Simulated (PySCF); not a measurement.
# Unknown compound

An unknown has the formula C$_{4}$H$_{5}$F$_{3}$O$_{2}$Si. Its calculated NMR data are:

¹H NMR (300 MHz, computed): δ 9.82 (s, 1H), 7.73 (m, 1H), 4.26 (s, 3H).

¹³C{¹H} NMR (computed): δ 196.1 (CH), 170.9 (CH), 130.6 (C), 130.2 (C).

- PBE0/pcSseg-1 with gauge-including orbitals
- GFN2-xTB structure
- run in PySCF 2.14.0 with density-fitted response routines
- one computed conformer, no solvent, non-relativistic, one averaged value for each set of equivalent atoms

Chemical shifts δ = σref − σ; ¹H, ¹³C against TMS, all at this level.

Q: Which candidate is it?
A. O=C/C([SiH3])=C/OC(F)(F)F
B. O=C/C(=C/C(F)(F)F)O[SiH3]
C. O=CO/C([SiH3])=C\C(F)(F)F
D. O=C/C(=C/C(F)(F)F)[SiH2]O

A: A. 

Rings plus π bonds: 2 (no ring in the answer). 4 carbon signals for 4 carbons: no two carbons are equivalent. Carbon types of the structure: 2 × C, 2 × CH, leaving 3 H on heteroatoms. δC 196.1: aldehyde carbonyl carbon; the double bond to the heteroatom, with no lone-pair donor beside it, deshields it most. δC 170.9: alkene carbon bearing oxygen; an sp2 carbon further deshielded by the attached heteroatom. δC 130.6: β carbon of an enol-ether or enamine type C=C. δC 130.2: CF3 carbon; 4 electronegative neighbours deshield it. δH 9.82: hydrogen on an aldehyde carbonyl carbon; the formyl region, downfield of aromatic protons.

The others: O=C/C(=C/C(F)(F)F)O[SiH3] has carbons computed at 190.5, 158.1, 132.7, 115.5; O=CO/C([SiH3])=C\C(F)(F)F has carbons computed at 166.3, 165.3, 131.1, 126.2; O=C/C(=C/C(F)(F)F)[SiH2]O has carbons computed at 199.7, 168.2, 142.2, 133.4.

Splittings by ¹⁹F in the carbon and heteronuclear signals aren't shown, as no couplings were computed. Shifts are as computed. Against solution values, carbons near 30 ppm lie about +3 ppm off and those near 130 ppm about +5 ppm. Of 1211 compounds with measured shifts, 218 miss one by over three times the rms of a fit or turn the order of signals round; such compounds aren't used in these exercises. No couplings were computed; multiplicities are counted from neighbouring protons, with m where these are inequivalent, close in shift, in a saturated or five-membered ring or joined by F or P, and br s for small geminal =CH2 splittings.

Cost: 4 timed runs behind this (PBE0/pcSseg-1 NMR shielding; inputs of 15 atoms) took 63 s to 2.4 min of wall time each, on one thread of various Arm Neoverse and Intel Xeon processors. The hosts were shared with other jobs, which can slow a run.
